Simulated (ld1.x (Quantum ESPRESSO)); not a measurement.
Building the RRKJ potential for plutonium (Pu) (LDA (PZ), scalar-relativistic).

- Element: Pu
- Generator: ld1.x (Quantum ESPRESSO) 7.5
- Type: norm-conserving RRKJ (Kleinman–Bylander form)
- Functional: LDA (PZ)
- Relativity: scalar-relativistic
- Frozen core: [Xe] 4f14 5d10
- Valence charge: 16
- Reference configuration: 5f6 6s2 6p6 6d0 7s2 7p0
- Partial waves: 6s (bound): rc 1.95 bohr; 6d (bound, empty): rc 3.10 bohr; 5f (bound): rc 1.60 bohr; 6p (bound): rc 2.95 bohr
- Local potential: the p channel
- Core correction: none

Occupied shells without a wave of their own: 7s. They enter only through the test configuration that unscreens the potential.

All-electron outer shells of the reference configuration (LDA (PZ), scalar-relativistic, ld1.x):

```csv
shell,level (eV),outermost node (bohr),outermost maximum (bohr)
5p,-222.98,0.39,0.67
5d,-106.01,0.41,0.76
6s,-49.25,0.75,1.29
6p,-22.54,0.85,1.56
7s,-4.04,1.69,3.43
5f,-2.13,0.42,0.99
6d,-1.49,1.03,2.48
7p,-1.03,2.18,5.11
```

**Question.** Does this generation succeed?

**Answer.** No. ld1.x (Quantum ESPRESSO) 7.5 stopped with "compute_phi: phi has nodes before r_c": the RRKJ expansion in Bessel functions gave a pseudo-wave with a node inside its radius. Before that it printed "This function has    1 nodes for 0 < r <    1.928".

The run behind this lasted 0.62 s of wall time on one thread (processor not recorded).
